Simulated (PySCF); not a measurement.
The PySCF input:
```python
from pyscf import gto, scf, dft

mol = gto.M(
    atom='''
N    -1.08420812    0.03469576   -0.00352205
C     0.16954069   -0.37867263    0.00597592
O     1.21907875    0.20488536    0.00041512
H    -1.34378385    1.02225370   -0.01859874
H    -1.83663339   -0.63217112    0.00407662
''',
    basis='def2-svp',
    spin=1,
    verbose=4,
)

mf = dft.UKS(mol)
mf.xc = 'pbe'
mf.kernel()
```

### Question
Give the Mulliken (on the basis functions themselves) charges in atom order at the level PBE/def2-SVP (PySCF).

### Answer
N1 -0.07, C2 -0.03, O3 -0.16, H4 0.11, H5 0.15

### Question
Estimate the dipole moment that PBE/def2-SVP returns for this input.

### Answer
3.66 D

### Question
Predict the number of basis functions from PBE/def2-SVP.

### Answer
52

### Question
Predict the total energy from PBE/def2-SVP.

### Answer
-168.927665 Ha

### Question
What is the computed <S^2> (PBE/def2-SVP)?

### Answer
0.752

These values belong to the state on which the SCF converged, which isn't shown to be the lowest.
